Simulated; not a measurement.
A CCSD(T) single point on `[Cl][Mg-]1[O]C=CC=[O+]1`.

```yaml
crystal:
  periodic: [false, false, false]
  atoms:
    - {symbol: Cl, position_ang: [1.607436, -3.748832, -0.752984]}
    - {symbol: Mg, position_ang: [0.762027, -1.768771, -0.353968]}
    - {symbol: O, position_ang: [-0.822921, -1.174642, 0.578231]}
    - {symbol: C, position_ang: [-1.165377, 0.033360, 0.714574]}
    - {symbol: C, position_ang: [-0.485482, 1.150379, 0.232437]}
    - {symbol: C, position_ang: [0.704502, 1.074250, -0.489085]}
    - {symbol: O, position_ang: [1.327928, 0.022651, -0.806283]}
    - {symbol: H, position_ang: [-2.094511, 0.212120, 1.270876]}
    - {symbol: H, position_ang: [-0.903563, 2.128382, 0.428708]}
    - {symbol: H, position_ang: [1.153060, 2.019905, -0.819604]}
basis:
  gaussian: {orbitals: def2-TZVPP}
correlation: {method: ccsd_t}
output: {orbitals: {seedname: orbitals}}
```

```sh
$ dft run in.yaml --threads 4 --pin off --events-out ev --progress --plain --max-ram 11315MiB
```

Log, shortened:

```
Functional definition: HF
1752 factors; integrals over basis functions are off by at most 8.1e-4 eV
mean field evaluation 1: about -25151.4318 eV, gradient 4.6e1 eV
mean field evaluation 2: about -25151.7134 eV, gradient 4.6e1 eV
mean field evaluation 4: about -25156.1538 eV, gradient 5.5e0 eV
mean field evaluation 8: about -25156.2458 eV, gradient 4.2e-1 eV
mean field -25156.24670637 eV, -924.4750149427 hartree, gradient 1.9e-6 eV, S^2 0.000000; 0 other end points of the search recorded, 0 dependent functions left out
11 core orbitals not correlated: weight in the atoms' cores, before any rotation towards them, 1.000 or more for the frozen orbitals, at most 0.000 for the correlated occupied ones
reference -25156.24670637 eV, -924.4750149427 hartree; 22, 22 occupied and 238, 238 virtual orbitals, 1752 factors
second order -35.50931796 eV of doubles, -0.00000000 eV of singles
cycle   1  -35.46847085 eV  change    4.1e-2 eV  update   1.4e-1
cycle   2  -36.25881600 eV  change   -7.9e-1 eV  update   4.5e-2
cycle   3  -36.46946749 eV  change   -2.1e-1 eV  update   2.6e-2
cycle   4  -36.45068542 eV  change    1.9e-2 eV  update   8.3e-3
cycle   5  -36.44079912 eV  change    9.9e-3 eV  update   4.1e-3
cycle   6  -36.44328165 eV  change   -2.5e-3 eV  update   1.2e-3
cycle   7  -36.44305159 eV  change    2.3e-4 eV  update   4.8e-4
cycle   8  -36.44279094 eV  change    2.6e-4 eV  update   1.4e-4
cycle   9  -36.44288702 eV  change   -9.6e-5 eV  update   4.6e-5
cycle  10  -36.44289951 eV  change   -1.2e-5 eV  update   1.3e-5
perturbative correction -1.48146941 eV, -0.0544429965 hartree
Total energy: -25194.17107528 eV, -925.8687097942 hartree
```

Hardware: 4 threads of an Arm Neoverse V1 on a shared host. Wall time 9.9 min, peak host memory 8.1 GiB.

Correlation energy per correlated electron: -0.862 eV. T1 diagnostic: 0.0152.
